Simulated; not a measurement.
All-electron atom: Eu XLI in [Ar] 3d5 (the NIST ground configuration). All-electron calculation, scalar-relativistic Kohn-Sham, B86b exchange with PBE correlation, spin-polarised, spherical densities, finite nucleus; open shells are filled with parallel spins first (spin-orbit coupling, left out, can overturn this in heavy ions); Fermi nuclear charge, rms radius 5.1115 fm. Program: a radial shooting solver on a logarithmic mesh with Libxc functionals.

Normalised radial functions P(r) = r R(r), r in bohr:

r           3s up  3p down  3d down
0.002365   0.4323   0.0240   0.0002
0.002958   0.5053   0.0352   0.0004
0.003672   0.5810   0.0509   0.0007
0.004557   0.6588   0.0733   0.0012
0.005656   0.7336   0.1052   0.0022
0.007075   0.7996   0.1519   0.0041
0.008781   0.8405   0.2148   0.0073
0.0109     0.8435   0.3002   0.0131
0.01363    0.7867   0.4180   0.0238
0.01692    0.6533   0.5638   0.0418
0.021      0.4249   0.7408   0.0723
0.02607    0.0950   0.9408   0.1230
0.03261   -0.3382   1.1489   0.2086
0.04047   -0.7914   1.3081   0.3377
0.05023   -1.1833   1.3632   0.5288
0.06234   -1.3797   1.2367   0.7947
0.07799   -1.2266   0.8388   1.1502
0.0968    -0.6515   0.1763   1.5442
0.1201     0.2826  -0.6843   1.9261
0.1491     1.3305  -1.5497   2.1991
0.1865     2.1425  -2.1680   2.2547
0.2315     2.3445  -2.2724   2.0218
0.2873     1.9434  -1.8781   1.5446
0.3595     1.1949  -1.1848   0.9491
0.4461     0.5469  -0.5690   0.4632
0.5537     0.1744  -0.1945   0.1667
0.6872     0.0359  -0.0439   0.0410

3s up: eigenvalue -3578.1 eV, 2 radial nodes at r = 0.0275, 0.113 bohr, <r> = 0.238 bohr, 90 % of the charge inside 0.346 bohr. 3p down: eigenvalue -3290.3 eV, 1 radial node at r = 0.101 bohr, <r> = 0.234 bohr, 90 % of the charge inside 0.348 bohr. 3d down (empty): eigenvalue -2969.0 eV, 0 radial nodes, <r> = 0.209 bohr, 90 % of the charge inside 0.321 bohr.

Cost: the calculation behind this took 0.12 s (wall time) on one thread (processor not recorded).
